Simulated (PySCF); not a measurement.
# Finite-field polarisability of Sb⁻ (antimony, charge -1)

[Kr] 4d10 5s2 5p4, high-spin 3P determinant. Computed with PySCF 2.14 in def2-QZVPPD with the def2 core potential (28 electrons) (8s6p5d4f1g, 88 functions), with a scalar-relativistic core potential. Frozen: 4s2 4p6 4d10. Energy changes in a uniform field (μhartree):

```csv
axis,F (au),HF,MP2,CCSD,CCSD(T)
x,0.0015,-101.313,-104.106,-103.996,-105.057
x,0.003,-405.383,-416.552,-416.125,-420.372
y,0.0012,-95.975,-98.948,-98.567,-100.436
y,0.0024,-384.051,-395.783,-394.360,-401.808
```

By symmetry the remaining axis equals x.

Problem. Derive α along x at CCSD(T) from the two fields.

Solution. With ΔE = −αF²/2 − γF⁴/24, α = −(16 ΔE(F) − ΔE(2F))/(6F²) = 93.37 bohr³.

Problem. And the mean polarisability at each level?

Solution. The components xx, yy, zz at CCSD(T) are 93.37, 139.5, 93.37, the third axis being equal by symmetry to one of the two computed. Means: HF 104.5, MP2 107.5, CCSD 107.2, CCSD(T) 108.7 bohr³.

The polarisability of an anion needs two sets of diffuse s and p functions; this basis lacks them, so these values show the method and not the converged property.
